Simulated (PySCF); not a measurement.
Cost against size for one kind of job: PySCF, GIAO PBE0/pcSseg-1 NMR shielding, non-relativistic, gas phase; work: shieldings, ring-centre shieldings, charges and field gradients. Hardware: an Arm Neoverse N1 with one thread (shared host). Times come from a shared host and carry two figures at best.

| species (SMILES) | atoms | electrons | basis functions | SCF cycles | wall time |
| --- | --- | --- | --- | --- | --- |
| C[C@@H]1O[C@H]1C | 13 | 40 | 125 | 12 | 18 s |
| C#C[C@@H](C)[C@@H]1SC[Si@@H]1F | 18 | 84 | 212 | 14 | 70 s |
| C#C[C@@H]1CSC[C@@H](F)[SiH2]1 | 18 | 84 | 212 | 14 | ? |
| C#Cc1cccc2cnnn12 | 16 | 74 | 212 | 15 | 67 s |
| O=CC1=C(OC[C@H](F)Br)C1 | 16 | 102 | 224 | 13 | 93 s |
| C#Cc1ccc2c(c1)[C@@H]2C=C | 19 | 74 | 227 | 14 | ? |

Problem. Estimate the withheld figures.

Solution. `C#C[C@@H]1CSC[C@@H](F)[SiH2]1`: 70 s; `C#Cc1ccc2c(c1)[C@@H]2C=C`: 75 s.

Problem. With all rows, how does the wall time grow with the number of basis functions N?

Solution. A straight line through log(time) against log(N) has slope 2.6 between N = 125 and 227, and the rows scatter about it by a factor of about 1.1 (standard error of the fit). This is a fit to these rows, whose iteration counts differ, not the method's formal scaling.

Problem. Which species took longest, and how many times the shortest run?

Solution. `O=CC1=C(OC[C@H](F)Br)C1`, at 93 s: about 5.2 times the shortest (18 s).
